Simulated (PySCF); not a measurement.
## Successive ionisation energies of bohrium

Calculated with PySCF 2.14, two-component X2C-1e (Gaussian nucleus, no Breit or QED terms), each ion in its own even-tempered basis; GMP2 freezes the deep shells of the larger ions and drops the highest virtual spinors; eV.

| ion | configuration | GHF (screened spin-orbit) | GMP2 (screened spin-orbit) | NIST | kind |
| --- | --- | --- | --- | --- | --- |
| Bh⁷³⁺ | [Ar] 3d10 4s2 4p4 | 5725.1 | 5726.0 | 5740 ± 90 | theoretical |
| Bh⁷⁴⁺ | [Ar] 3d10 4s2 4p3 | 5817.1 | 5818.0 | 5830 ± 90 | theoretical |
| Bh⁷⁵⁺ | [Ar] 3d10 4s2 4p2 | 6628.3 | 6629.8 | 6650 ± 100 | theoretical |
| Bh⁷⁶⁺ | [Ar] 3d10 4s2 4p1 | 6739.0 | 6739.5 | 6760 ± 110 | theoretical |
| Bh⁷⁷⁺ | [Ar] 3d10 4s2 | 6990.7 | 6993.8 | 7040 ± 120 | theoretical |
| Bh⁷⁸⁺ | [Ar] 3d10 4s1 | 7103.7 | 7105.2 | 7140 ± 120 | theoretical |
| Bh⁷⁹⁺ | [Ar] 3d10 | 10939.9 | 10941.3 | 10930 ± 140 | theoretical |
| Bh⁸⁰⁺ | [Ar] 3d9 | 11137.6 | 11139.1 | 11130 ± 150 | theoretical |
| Bh⁸¹⁺ | [Ar] 3d8 | 11346.0 | 11347.2 | 11340 ± 160 | theoretical |
| Bh⁸²⁺ | [Ar] 3d7 | 11568.1 | 11568.3 | 11560 ± 170 | theoretical |
| Bh⁸³⁺ | [Ar] 3d6 | 11779.5 | 11779.3 | 11780 ± 190 | theoretical |
| Bh⁸⁴⁺ | [Ar] 3d5 | 11984.4 | 11984.4 | 11980 ± 200 | theoretical |

(1) Where is the largest relative jump?

## Answers

(1) From Bh⁷⁸⁺ to Bh⁷⁹⁺: 7105.2 to 10941.3 eV, where the electron removed from [Ar] 3d10 comes from a deeper shell or subshell.
